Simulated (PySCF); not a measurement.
Work out the structure from these simulated measurements.

Formula: C9H10O2.

| Quantity | Value |
| --- | --- |
| 1H NMR | chemical shifts (computed TMS as zero) by class: 6.64 (1 H), 6.20 (1 H), 5.99 (1 H), 5.80 (1 H), 5.72 (1 H), 5.34 (1 H), 5.17 (1 H), 2.16 (3 H) ppm [GIAO PBE0/pcSseg-1] |
| Dipole | 1.64 D [PBE0/pcSseg-1] |
| 13C NMR | chemical shifts (computed TMS as zero) by class: 173.4 (1 C), 170.2 (1 C), 141.4 (1 C), 139.5 (1 C), 137.5 (1 C), 130.0 (1 C), 119.8 (1 C), 61.0 (1 C), 24.1 (1 C) ppm [GIAO PBE0/pcSseg-1] |
| NMR, other nuclei | isotropic shieldings of nuclei other than C and H, by class: -112 (1 O), 88 (1 O) ppm [GIAO PBE0/pcSseg-1] |
| Rotational structure | rotational constants A, B, C: 1.743, 0.931, 0.686 GHz [GFN2-xTB] |

Electronic properties: PySCF, gas phase, density fitting. Levels stand in brackets. The structure is a single GFN2-xTB conformer in the gas phase; no vibrational or solvent corrections. NMR classes are plain means over equivalent atoms (diastereotopic ones count apart unless rotation or inversion swaps them), as if these changed places fast.

Task: Give a SMILES that accounts for the data.

Result: Numbering: `[CH2:1]=[CH:2][C@@H:3]1[CH:4]=[CH:5][CH:6]=[C:7]1[O:8][C:9]([CH3:10])=[O:11]`. Its formula, C9H10O2, gives 5 degrees of unsaturation: 1 ring and 4 π bonds in the structure found. 9 carbons fall into 9 classes; from least to most shielded: ester carbonyl carbon [C9] (173.4 ppm), vinylic carbon bearing oxygen [C7] (170.2 ppm), alkene CH carbon [C2] (141.4 ppm), alkene CH carbon [C4] (139.5 ppm), alkene CH carbon [C5] (137.5 ppm), terminal =CH2 carbon [C1] (130.0 ppm), alkene CH carbon [C6] (119.8 ppm), allylic carbon [C3] (61.0 ppm), methyl carbon next to a carbonyl [C10] (24.1 ppm). Hydrogen classes from least to most shielded: 1 H on an alkene CH carbon, C5 (6.64 ppm), 1 H on an alkene CH carbon, C4 (6.20 ppm), 1 H on an alkene CH carbon, C6 (5.99 ppm), 1 H on a terminal =CH2 carbon, C1 (5.80 ppm), 1 H on a terminal =CH2 carbon, C1 (5.72 ppm), 1 H on an allylic carbon, C3 (5.34 ppm), 1 H on an alkene CH carbon, C2 (5.17 ppm), 3 H on a methyl carbon next to a carbonyl, C10 (2.16 ppm). The other shieldings belong to: -112 ppm, ester carbonyl oxygen [O11]; 88 ppm, ester single-bonded oxygen [O8]. The optimised geometry has point group C1 and is an asymmetric top. Structure: `C=C[C@@H]1C=CC=C1OC(C)=O`. Computed isomers that give other values at the same levels: `CCOC(=O)c1ccccc1` (13C chemical shifts (computed TMS as zero) by class: 172.3 (1 C), 138.8 (1 C), 136.8 (2 C), 135.3 (1 C), 133.5 (2 C), 63.2 (1 C), 16.7 (1 C) ppm); `COc1ccc(C(C)=O)cc1` (13C chemical shifts (computed TMS as zero) by class: 198.2 (1 C), 170.5 (1 C), 137.1 (2 C), 133.1 (1 C), 117.5 (2 C), 56.1 (1 C), 28.4 (1 C) ppm); `COC(=O)c1ccc(C)cc1` (13C chemical shifts (computed TMS as zero) by class: 173.2 (1 C), 149.6 (1 C), 137.0 (2 C), 133.8 (2 C), 132.0 (1 C), 53.9 (1 C), 24.5 (1 C) ppm). The assignments are read from this structure; whether some other isomer fits the data as well wasn't checked. The mirror image fits equally.

Conformer computed: `[CH2:1]=[CH:2][C@@H:3]1[CH:4]=[CH:5][CH:6]=[C:7]1[O:8][C:9]([CH3:10])=[O:11]`: C1–C2–C3–C4 -129°, C6–C7–O8–C9 151°, C7–O8–C9–C10 177°.

Cost: 4 timed runs behind this (PBE0/pcSseg-1 NMR shielding; inputs of 21 atoms) needed 44 to 89 s of wall time each, on one thread of Intel Xeon 6975P-C (where recorded). Some hosts were shared with other jobs.
